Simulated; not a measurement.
The numbers below are computed, except where a source is named.
Effect of the nuclear size on neutral moscovium, [Rn] 5f14 6d10 7s2 7p3. Level of theory: Dirac Kohn-Sham, PBE, spin-unpolarised, spherical densities, finite nucleus; open shells fill j = l - 1/2 first; Fermi nuclear charge, rms radius 6.1 fm (a radial shooting solver on a logarithmic mesh with Libxc functionals). The rms radius is varied about that value; shifts are against it.

rms radius (fm)  total energy shift (eV)  density at nucleus (e/bohr^3)  1s1/2 shift (meV)  2s1/2 shift (meV)  6s1/2 shift (meV)  6p1/2 shift (meV)  7s1/2 shift (meV)  7p1/2 shift (meV)  7p3/2 shift (meV)
5.1148                             -1120                        5.5e+07            -393000             -87200               -468              -72.4              -63.3              -2.57               4.27
5.6397                              -528                      4.989e+07            -185000             -40900               -219              -34.1              -29.7              -1.21               2.01
6.1036                                 0                       4.61e+07              0.000              0.000              0.000              0.000              0.000              0.000              0.000
6.5247                               480                      4.313e+07             168000              37100                199               31.1               26.9               1.11              -1.83
7.306                               1370                      3.851e+07             479000             106000                567               89.1               76.5               3.19              -5.24

Slopes of the eigenvalues against <r^2> in GHz/fm^2, as finite differences over the two radii next to the reference (eigenvalue slopes, not the field-shift constants of lines): 1s1/2 7910000, 2s1/2 1750000, 6s1/2 9400, 6p1/2 1460, 7s1/2 1270, 7p1/2 52.1, 7p3/2 -86.2.

Timing: 5 timed runs behind this took 0.18 to 0.2 s of wall time each (median 0.19 s), on one thread (processor not recorded).
